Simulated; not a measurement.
# Two structures, one formula

The two ends of one reaction step of CH$_{7}$AlN$_{2}$, singlet (PBE0-D4/def2-TZVP).

A:

Al1  (-0.239, -0.610, 1.135)
N2  (-0.120, -0.881, -0.611)
C3  (0.178, 0.060, -1.667)
N4  (0.028, 1.006, 1.806)
H5  (0.253, 1.841, 1.291)
H6  (-0.585, -1.821, 2.088)
H7  (-0.275, -1.812, -0.967)
H8  (-0.638, 0.149, -2.395)
H9  (1.089, -0.203, -2.220)
H10  (0.339, 1.057, -1.249)
H11  (-0.029, 1.213, 2.789)
(Å)

B:

| atom | x (Å) | y (Å) | z (Å) |
| --- | --- | --- | --- |
| Al1 | -0.6237 | -0.3617 | 1.3757 |
| N2 | 0.5133 | -0.3695 | -0.2780 |
| C3 | -0.0634 | 0.1055 | -1.5422 |
| N4 | 0.2692 | 0.8860 | 2.0859 |
| H5 | 1.1058 | 0.3485 | 0.1650 |
| H6 | -1.7673 | -1.4528 | 1.2221 |
| H7 | 1.0751 | -1.2001 | -0.4305 |
| H8 | -0.7940 | -0.6160 | -1.9086 |
| H9 | 0.7001 | 0.2604 | -2.3072 |
| H10 | -0.5710 | 1.0526 | -1.3584 |
| H11 | 0.1558 | 1.3472 | 2.9763 |

Program: an electronic-structure code. Basis: def2-TZVPP. Cores are frozen in the correlated methods. B3LYP uses VWN-RPA correlation.

Problem. Which structure is lower at CCSD(T), and by how much? (An estimate is asked for; the value comes from the calculation.)

Solution. Computed: A, by 208.1 kJ/mol (electronic energy, against the other). By their contacts, A is CH₇AlN₂ ([CH3][NH][AlH][NH2]) and B is CH₇AlN₂ ([CH3][NH2][AlH][NH]).

All methods give the same order:

```csv
method,E(B) − E(A) (kJ/mol)
SPW92,189.8
PBE-D4,191.9
BLYP-D4,194.8
r2SCAN-D4,206.6
B97M-V,212.1
PBE0-D4,210.5
B3LYP-D4,210.4
r2SCAN0-D4,219.0
BHLYP-D4,229.9
CAM-B3LYP-D4,220.3
wB97X-V,221.0
wB97M-V,214.7
B2PLYP,208.3
PBE-QIDH,216.2
RPA on PBE,201.3
HF,253.2
MP2,206.5
CCSD,218.6
CCSD(T),208.1
```

No T1 diagnostic of these runs exceeds 0.016.

Labels in which every atom is bracketed show which atoms are joined, not bond orders.

For scale, one of the runs: CCSD(T)/def2-TZVPP, 233 basis functions, launched by `dft run in.yaml --threads 4 --pin off --events-out ev --progress --plain --max-ram 9574MiB`. Time: 86 s of wall clock on 4 CPU threads of an Intel Xeon; the host was shared. Peak host memory: 4.1 GiB.
